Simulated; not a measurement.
Compare A (`F/C=C/[SiH3]`) with its isomer B (`C=C(F)[SiH3]`).

Program: an electronic-structure code. Geometries: PBE0-D4/def2-TZVP. ΔE: electronic, gas phase. CCSD(T)/CBS adds triple-zeta CCSD(T) − MP2 to the extrapolated MP2 energy (def2 sets, frozen cores). Functionals use def2-TZVPP.

(1) Which is lower in electronic energy at CCSD(T)/CBS, and by how much? (An estimate is asked.)

(2) Give E(B) − E(A) in kJ/mol with B2PLYP, MP2/def2-TZVPP, CCSD(T)/def2-TZVPP, HF/def2-TZVPP, r2SCAN-D4, BLYP-D4, CCSD(T)/def2-SVP. (An estimate is asked.)

(3) Does the order hold for the free energy at 298.15 K (harmonic terms from PBE0-D4)? (Estimate.)

Largest T1 diagnostic: 0.013.

Answers

(1) The calculation gave: A, by 13.3 kJ/mol.

(2) The program gave: B2PLYP 13.9, MP2/def2-TZVPP 16.8, CCSD(T)/def2-TZVPP 14.5, HF/def2-TZVPP 15.5, r2SCAN-D4 14.4, BLYP-D4 10.3, CCSD(T)/def2-SVP 14.4. None reverses the order clearly.

(3) The calculation gave: Yes: G(B) − G(A) = +11.9 kJ/mol.

From BLYP to BHLYP (50 % exact exchange), in def2-TZVPP and without D4, E(B) − E(A) moves by +3.1 kJ/mol. Leaving LDA and LC-ωPBE aside and taking each functional with its dispersion term where it has one, the values, not all of them listed here, spread over 6.7 kJ/mol, from BLYP-D4 to PBE-QIDH.

Wall-clock times of runs on species here (9 atoms): BLYP-D4/def2-TZVPP single point (2 runs), 1.8 to 2.3 s each; PBE0-D4/def2-TZVP vibrational analysis (2 runs), 94 s to 2.1 min each. They ran on 2 threads of Arm Neoverse V1 or Arm Neoverse V2. The hosts were shared with other jobs. The program was a development build.
